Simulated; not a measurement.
Input (SVWN5/def2-TZVPD):

Input:
```yaml
crystal:
  periodic: [false, false, false]
  atoms:
    - {symbol: Li, position_ang: [-0.00000000, -0.00000000, -1.71438741]}
    - {symbol: Cl, position_ang: [0.00000000, 0.00000000, 0.30253895]}
basis:
  gaussian:
    orbitals: def2-TZVPD
hamiltonian:
  xc: {name: SVWN5}
output: {forces: true}
```

Output:

```
Functional definition: SVWN5
integrals: 0.01 GiB planned
445 factors; their error is unknown
mean field: 0.10 GiB planned
mean field evaluation 1: about -12683.9231 eV, gradient 2.4e1 eV
mean field evaluation 2: about -12680.4761 eV, gradient 4.6e1 eV
mean field evaluation 4: about -12685.5724 eV, gradient 2.0e0 eV
mean field evaluation 8: about -12685.5780 eV, gradient 1.8e-3 eV
mean field -12685.57796308 eV, -466.1863915497 hartree, gradient 1.9e-5 eV, S^2 0.000000; 0 other end points of the search recorded, 0 dependent functions left out
the calculation of the forces begins
reference -12685.57800259 eV, -466.1863930015 hartree; 10, 10 occupied and 53, 53 virtual orbitals, 445 factors
Total energy: -12685.57800259 eV, -466.1863930015 hartree
Atom 0 at    -0.000000    -0.000000    -1.714387 Å, force     0.000000     0.000000     0.087215 eV/Å
Atom 1 at     0.000000     0.000000     0.302539 Å, force    -0.000000    -0.000000    -0.087215 eV/Å
Dipole moment:    -0.000000    -0.000000    -1.423020 e Å
```
